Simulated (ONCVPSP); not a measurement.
## Pd (Z = 46): excitation energies, all-electron against ONCV

Pd (Z = 46), optimised norm-conserving Vanderbilt (ONCV), made with ONCVPSP 4.0.1 (PBEsol, fully relativistic). Core [Ar] 3d10, reference 4s2 4p6 4d10. Waves: 4s: rc 1.65 bohr, ncon 4, nbas 8, qcut 6.2 1/bohr, 2 projectors, debl 3.5 Ha; 4p: rc 1.15 bohr, ncon 5, nbas 8, qcut 6 1/bohr, 3 projectors, debl 3.7 Ha; 4d: rc 1.95 bohr, ncon 4, nbas 9, qcut 7.1 1/bohr, 2 projectors, debl 0.6 Ha. Local part: polynomial inside 0.85 bohr (lpopt 5, dvloc0 3 Ha). Core correction: Teter function, fcfact 2.5, rcfact 1.3.

Open shells are filled in proportion to 2j + 1.

Energies are relative to the spin-unpolarised reference configuration 4s2 4p6 4d10; without spin polarisation the order of configurations can differ from experiment. Not all tests gave a result: 1 of 4 tests not solved or not reliable.

| valence configuration | charge | ΔE all-electron (eV) | error AE − PS (meV) |
| --- | --- | --- | --- |
| 4s2 4p6 4d9 | +1 | 9.125 | +1.3 |
| 4s2 4p6 4d8 | +2 | 29.944 | +16 |
| 4s2 4p6 4d8 5s1 | +1 | 13.669 | +19 |

Note: ghosts flagged at negative energy: p3/2 at -11115.9 eV; GHOST(+) flagged for s at 83.5 eV. A true bound ghost makes a file unfit for plane-wave use.

Timing: the ONCVPSP run behind this needed 13 s of wall time on one thread (processor not recorded).
